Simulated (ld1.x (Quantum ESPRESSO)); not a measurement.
PBEsol ultrasoft dataset for Cu, scalar-relativistic all-electron reference.

- Element: Cu
- Generator: ld1.x (Quantum ESPRESSO) 7.5
- Type: ultrasoft
- Functional: PBEsol
- Relativity: scalar-relativistic
- Frozen core: [Ar]
- Valence charge: 11
- Reference configuration: 3d9.5 4s0 4p0 (charge +1.5)
- Partial waves: 4s (bound, empty): rcut 1.85, rcutus 2.25 bohr; 4s channel at 2.6 Ry: rcut 1.85, rcutus 2.25 bohr; 4p (bound, empty): rcut 2.65, rcutus 2.90 bohr; 4p channel at -0.45 Ry: rcut 2.65, rcutus 2.90 bohr; 3d (bound): rcut 0.95, rcutus 1.10 bohr; 3d channel at 1.05 Ry: rcut 0.95, rcutus 1.10 bohr
- Local potential: all-electron potential smoothed inside 2.85 bohr (lloc = -1)
- Core correction: a·sin(br)/r model core inside 0.80 bohr
- Augmentation charge: PSQ, radius 1.00 bohr

All-electron outer shells of the reference configuration (PBEsol, scalar-relativistic, ld1.x):

| shell | level (eV) | outermost node (bohr) | outermost maximum (bohr) |
| --- | --- | --- | --- |
| 3p | -88.54 | 0.26 | 0.62 |
| 3d | -21.16 | – | 0.60 |
| 4s | -16.72 | 0.88 | 2.03 |
| 4p | -10.49 | 0.96 | 2.54 |

Calculated quality:

* Cutoffs needed: 120 Ry and 200 Ry (the cutoffs (Ry, on a coarse ladder) from which the occupation-weighted sum of valence levels, in a spherical-Bessel basis at the reference potential, stays within 10 and 1 mRy of its value at 400 Ry)
* Ghost test: no extra level below or beside the all-electron valence levels (s, p, d, f tested) (spherical-Bessel basis up to 400 Ry, 20 bohr box)
* Configuration tests: test run stopped at test 5 of 7 (negative rho)
* Lowest eigenvalue of the overlap operator: 0.66 (s channel)
* Density cutoff estimated by the generator: 487 Ry

Generation and tests took about 2.6 s on one core of a shared server CPU.
